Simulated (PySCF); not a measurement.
## Excitation energy of Pu²⁺ by level of theory

Pu²⁺ [Rn] 5f6 (7F) → Pu²⁺ [Rn] 5f5 7p1 (high-spin determinant), as a difference of total energies. Computed with PySCF 2.14 in cc-pVDZ-X2C (9s8p6d4f1g, 100 functions), with scalar relativity by spin-free X2C-1e. Correlated levels: valence: [Xe] 4f14 5d10 frozen; valence and next inner shell: [Kr] 4d10 4f14 frozen. The calculations carry no spin-orbit coupling.

```tsv
method	excitation energy (eV)
UHF	6.032
LDA	7.897
PBE	7.645
PBE0	7.462
r2SCAN	7.414
MP2 (valence)	7.339
SCS-MP2 (valence)	6.811
MP2 (valence and next inner shell)	7.408
SCS-MP2 (valence and next inner shell)	6.896
```

Q: How much does correlation contribute at MP2 (valence and next inner shell)?

A: 7.408 − (6.032) = 1.376 eV, measured against UHF.

A first-order spin-orbit estimate (lowest level to lowest level, LS coupling) adds -0.720 eV.

The basis was made for the ground configuration and has no added diffuse functions, so the excitation energy can come out too high.

One determinant can mix LS terms or lose the atom's symmetry, so its energy needn't be that of a pure term.
